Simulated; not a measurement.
Reactions of GaH$_{6}$NSSi (`N[SiH](S)[GaH2]`).

Isolated molecules relaxed with PBE0-D4/def2-TZVP; ΔE leaves out vibrations. CCSD(T)/CBS is the MP2 limit (def2-TZVPP, def2-QZVPP) plus CCSD(T) − MP2 in def2-TZVPP, frozen cores. This one scheme is used for every species. Elements past krypton have def2 core potentials. For Ga, Se, Sn outer-core shells are correlated without core-valence functions, which leaves a few kJ/mol of doubt a bond. Scalar relativity is left out up to krypton. Each species was taken in one conformer, which may not be the lowest. Close contacts that the SMILES don't draw, and that count in the energies: Ga···S 2.70 Å in `N[SiH](S)[GaH2]`; Ga···S 2.53 Å in `S[PH][GaH2]`; Ga···O 2.10 Å in `[CH3][Al]([OH])[Se][GaH2]`.

(1) Order these by ΔE at CCSD(T)/CBS, lowest first. (Best estimate.)
A. `N[SiH](S)[GaH2]` + `[CH3][Al]([OH])[SeH]` → `[CH3][Al]([OH])[Se][GaH2]` + `N[SiH2]S`
B. `N[SiH](S)[GaH2]` + dimethylamine → `C[N](C)[GaH2]` + `N[SiH2]S`
C. `N[SiH](S)[GaH2]` + `[NH2][AlH][SiH3]` → `N[SiH]([SiH3])S` + `[NH2][AlH][GaH2]`
D. `N[SiH](S)[GaH2]` + `OPS` → `N[SiH](O)S` + `S[PH][GaH2]`
E. `N[SiH](S)[GaH2]` + `[CH3][SnH2][CH3]` → `[CH3][SnH2][GaH2]` + `C[SiH](N)S`
F. `N[SiH](S)[GaH2]` + `N=C(N)F` → `N[SiH](F)S` + `N=[C](N)[GaH2]`
G. `N[SiH](S)[GaH2]` + `N#CO` → `N#C[O][GaH2]` + `N[SiH2]S`

Largest T1 diagnostic: 0.015, for `N#C[O][GaH2]`.

Answers

(1) F (-1.73 eV), D (-1.55 eV), A (-1.42 eV), G (-0.88 eV), E (-0.58 eV), B (-0.44 eV), C (+0.08 eV).

Wall times of runs on species here (4 to 12 atoms): PBE0-D4/def2-TZVPP single point (20 runs), 1.1 to 7 s each on 2 to 4 threads, plus one NVIDIA H100 GPU for one of the runs; PBE0-D4/def2-TZVP vibrational analysis (19 runs), 22 s to 4.2 min each on 2 to 4 threads, plus one NVIDIA H100 GPU for 2 of the runs. They ran on various AMD EPYC, Arm Neoverse and Intel Xeon processors (where recorded). Some hosts and some GPUs were shared, and the program was a development build.
